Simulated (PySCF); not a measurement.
Isomers of C6H9N3.

All values: PBE0/pcSseg-1 (PySCF) at GFN2-xTB geometries, gas phase, one conformer each.

(1) Rank by HOMO–LUMO gap, lowest first.
A. `[CH3:1][CH2:2][CH2:3][c:4]1[n:5][cH:6][n:7][cH:8][n:9]1` with C1–C2–C3–C4 180°, C2–C3–C4–N5 -89°
B. 4,5,6-trimethyl-1,2,3-triazine, `Cc1nnnc(C)c1C`
C. `[CH3:1][CH2:2][c:3]1[cH:4][c:5]([CH3:6])[n:7][n:8][n:9]1` with C1–C2–C3–C4 -85°
D. `[CH3:1][c:2]1[cH:3][n:4][n:5]([CH:6]2[CH2:7][CH2:8]2)[n:9]1` with N4–N5–C6–C7 132°
E. `[CH3:1][CH2:2][c:3]1[n:4][cH:5][n:6][n:7][c:8]1[CH3:9]` with C1–C2–C3–N4 3°
F. `[CH3:1][CH:2]([CH3:3])[c:4]1[cH:5][n:6][n:7][cH:8][n:9]1` with C1–C2–C4–C5 115°

(2) Rank by LUMO energy, lowest first.
A. `[CH3:1][n:2]1[n:3][cH:4][c:5]([CH:6]2[CH2:7][CH2:8]2)[n:9]1` with C4–C5–C6–C7 146°
B. `[CH2:1]=[CH:2][n:3]1[c:4]([CH3:5])[n:6][n:7][c:8]1[CH3:9]` with C1–C2–N3–C4 6°
C. `[CH2:1]=[CH:2][CH2:3][n:4]1[n:5][cH:6][c:7]([CH3:8])[n:9]1` with C1–C2–C3–N4 124°, C2–C3–N4–N5 -92°
D. `[CH3:1][CH2:2][CH2:3][c:4]1[n:5][cH:6][n:7][cH:8][n:9]1` with C1–C2–C3–C4 180°, C2–C3–C4–N5 -89°
E. `[CH3:1][CH2:2][c:3]1[cH:4][c:5]([CH3:6])[n:7][n:8][n:9]1` with C1–C2–C3–C4 -85°
F. `[CH2:1]=[CH:2][CH2:3][n:4]1[cH:5][c:6]([CH3:7])[n:8][n:9]1` with C1–C2–C3–N4 -128°, C2–C3–N4–C5 63°

(3) Rank by HOMO energy, lowest first.
A. `[CH2:1]=[CH:2][CH2:3][n:4]1[n:5][cH:6][c:7]([CH3:8])[n:9]1` with C1–C2–C3–N4 124°, C2–C3–N4–N5 -92°
B. `[CH2:1]=[CH:2][c:3]1[n:4][n:5]([CH3:6])[n:7][c:8]1[CH3:9]` with C1–C2–C3–N4 2°
C. 4,5,6-trimethyl-1,2,3-triazine (`Cc1nnnc(C)c1C`)
D. `[CH3:1][CH:2]([CH3:3])[c:4]1[cH:5][cH:6][n:7][n:8][n:9]1` with C1–C2–C4–C5 -119°
E. `[CH3:1][CH2:2][CH2:3][c:4]1[n:5][cH:6][n:7][cH:8][n:9]1` with C1–C2–C3–C4 180°, C2–C3–C4–N5 -89°

Answers

(1) F (4.84 eV), E (5.00 eV), C (5.20 eV), B (5.32 eV), A (6.40 eV), D (7.29 eV).

(2) E (-1.64 eV), D (-1.40 eV), B (-0.87 eV), F (-0.29 eV), C (-0.15 eV), A (0.04 eV).

(3) E (-7.79 eV), A (-7.23 eV), D (-6.98 eV), C (-6.74 eV), B (-6.52 eV).

All values together:

```csv
SMILES,μ (D),HOMO (eV),LUMO (eV),lowest IAO charge (e),highest IAO charge (e),lowest Hirshfeld charge (e),highest Hirshfeld charge (e)
CCc1ncnnc1C,3.64,-6.66,-1.66,-0.438 (C),+0.174 (H),-0.133 (N),+0.085 (C)
Cc1cnn(C2CC2)n1,0.46,-7.20,0.09,-0.436 (C),+0.167 (H),-0.137 (N),+0.094 (N)
CCCc1ncncn1,1.01,-7.79,-1.40,-0.416 (C),+0.293 (C),-0.177 (N),+0.149 (C)
Cn1ncc(C2CC2)n1,0.49,-6.85,0.04,-0.312 (C),+0.178 (H),-0.139 (N),+0.096 (N)
Cc1nnnc(C)c1C,6.01,-6.74,-1.42,-0.440 (C),+0.176 (H),-0.117 (C),+0.071 (C)
C=CCn1ncc(C)n1,0.34,-7.23,-0.15,-0.435 (C),+0.173 (H),-0.143 (N),+0.095 (N)
C=CCn1cc(C)nn1,4.49,-7.16,-0.29,-0.436 (C),+0.183 (H),-0.149 (N),+0.062 (H)
CCc1cc(C)nnn1,5.41,-6.84,-1.64,-0.440 (C),+0.174 (H),-0.115 (C),+0.079 (C)
CC(C)c1ccnnn1,5.06,-6.98,-1.72,-0.416 (C),+0.173 (H),-0.117 (C),+0.085 (C)
C=Cc1nn(C)nc1C,0.46,-6.52,-0.73,-0.437 (C),+0.177 (H),-0.145 (N),+0.096 (N)
CC(C)c1cnncn1,3.51,-6.77,-1.94,-0.416 (C),+0.174 (H),-0.130 (N),+0.092 (C)
C=Cn1c(C)nnc1C,5.23,-7.17,-0.87,-0.446 (C),+0.186 (H),-0.169 (N),+0.093 (C)
```

Conformers: `[CH3:1][CH2:2][c:3]1[n:4][cH:5][n:6][n:7][c:8]1[CH3:9]` with C1–C2–C3–N4 3°; `[CH3:1][c:2]1[cH:3][n:4][n:5]([CH:6]2[CH2:7][CH2:8]2)[n:9]1` with N4–N5–C6–C7 132°; `[CH3:1][CH2:2][CH2:3][c:4]1[n:5][cH:6][n:7][cH:8][n:9]1` with C1–C2–C3–C4 180°, C2–C3–C4–N5 -89°; `[CH3:1][n:2]1[n:3][cH:4][c:5]([CH:6]2[CH2:7][CH2:8]2)[n:9]1` with C4–C5–C6–C7 146°; `[CH2:1]=[CH:2][CH2:3][n:4]1[n:5][cH:6][c:7]([CH3:8])[n:9]1` with C1–C2–C3–N4 124°, C2–C3–N4–N5 -92°; `[CH2:1]=[CH:2][CH2:3][n:4]1[cH:5][c:6]([CH3:7])[n:8][n:9]1` with C1–C2–C3–N4 -128°, C2–C3–N4–C5 63°; `[CH3:1][CH2:2][c:3]1[cH:4][c:5]([CH3:6])[n:7][n:8][n:9]1` with C1–C2–C3–C4 -85°; `[CH3:1][CH:2]([CH3:3])[c:4]1[cH:5][cH:6][n:7][n:8][n:9]1` with C1–C2–C4–C5 -119°; `[CH2:1]=[CH:2][c:3]1[n:4][n:5]([CH3:6])[n:7][c:8]1[CH3:9]` with C1–C2–C3–N4 2°; `[CH3:1][CH:2]([CH3:3])[c:4]1[cH:5][n:6][n:7][cH:8][n:9]1` with C1–C2–C4–C5 115°; `[CH2:1]=[CH:2][n:3]1[c:4]([CH3:5])[n:6][n:7][c:8]1[CH3:9]` with C1–C2–N3–C4 6°.

Cost: 12 timed runs behind this (PBE0/pcSseg-1 NMR shielding; inputs of 18 atoms) took 28 s to 1.8 min of wall time each (median 48 s), on one thread of various Arm Neoverse processors (where recorded). Some hosts were shared, so the times are rough.
